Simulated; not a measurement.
Q: All-electron atom: Db3+ in [Hg] 5f14 6p5.5 6d2 7d0.5 (fractional occupations, a model configuration). Calculated with a radial shooting solver on a logarithmic mesh with Libxc functionals: Dirac Kohn-Sham, LDA (Slater exchange, VWN5 correlation), spin-unpolarised, spherical densities, finite nucleus; open shells are shared between the two j in proportion to 2j + 1; Fermi nuclear charge, rms radius 5.96 fm (estimated from 0.836 A^(1/3) + 0.57 fm).

Spin-orbit splittings of the eigenvalues, e(l+1/2) - e(l-1/2), with zeta = 2 splitting/(2l+1) and mean radii in bohr:

| shell | occ. | splitting (eV) | zeta (eV) | <r> j=l-1/2 | <r> j=l+1/2 |
|---|---|---|---|---|---|
| 2p | 6 | 7563 | 5042 | 0.03593 | 0.04810 |
| 3p | 6 | 1801 | 1201 | 0.1112 | 0.1329 |
| 3d | 10 | ? | ? | 0.1136 | 0.1197 |
| 4p | 6 | 499.8 | 333.2 | 0.2532 | 0.2939 |
| 4d | 10 | 85.87 | 34.35 | 0.2863 | 0.2976 |
| 4f | 14 | 24.53 | 7.009 | 0.2782 | 0.2835 |
| 5p | 6 | 135.9 | 90.62 | 0.5279 | 0.6119 |
| 5d | 10 | 19.80 | 7.919 | 0.6596 | 0.6871 |
| 5f | 14 | 3.375 | 0.9643 | 0.8816 | 0.9064 |
| 6p | 5.5 | 23.48 | 15.65 | 1.209 | 1.454 |
| 6d | 2 | 1.814 | 0.7256 | 1.945 | 2.044 |
| 6f | 0 | 0.07694 | 0.02198 | 4.243 | 4.290 |
| 7p | 0 | 3.751 | 2.501 | 2.963 | 3.455 |
| 7d | 0.5 | 0.3686 | 0.1474 | 4.686 | 4.820 |

Estimate the 3d splitting.

A: 331.8 eV (zeta = 132.7 eV).

Time and hardware: the calculation behind this took 0.27 s of wall time on one thread (processor not recorded).
